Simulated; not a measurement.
The numbers below are computed, except where a source is named.
All-electron atom: Mo2+ in [Kr] 4d4.

Code: a radial shooting solver on a logarithmic mesh with Libxc functionals. Model: Dirac Kohn-Sham, PBE, spin-unpolarised, spherical densities, point nucleus; open shells are shared between the two j in proportion to 2j + 1; speed of light set to 102.777 atomic units (0.75 times the physical value, a model run).

Energy parts (eV):
total: -111828.549
kinetic: 119705.457
electron-nucleus: -272969.786
Hartree: 44846.641
exchange-correlation: -3410.861

Orbitals (lengths in bohr, moments of r in powers of bohr):
orbital  occ.  eigenvalue (eV)      <r>
1s1/2       2        -20246.59  0.03424
2s1/2       2        -2914.786   0.1491
2p1/2       2        -2679.938   0.1265
2p3/2       4        -2481.432   0.1348
3s1/2       2        -513.2146   0.4189
3p1/2       2        -424.6532   0.4133
3p3/2       4        -391.7866   0.4325
3d3/2       4        -240.0013   0.4123
3d5/2       6        -234.1277   0.4186
4s1/2       2         -85.7815    1.082
4p1/2       2         -60.5785    1.183
4p3/2       4         -55.8690    1.237
4d3/2     1.6         -20.8654    1.725
4d5/2     2.4         -20.4282    1.753

The highest occupied level is 4d5/2 at -20.428 eV. The density falls to 0.001 e/bohr^3 at r = 3.63 bohr.

The calculation behind this took 0.11 s on one thread (processor not recorded).
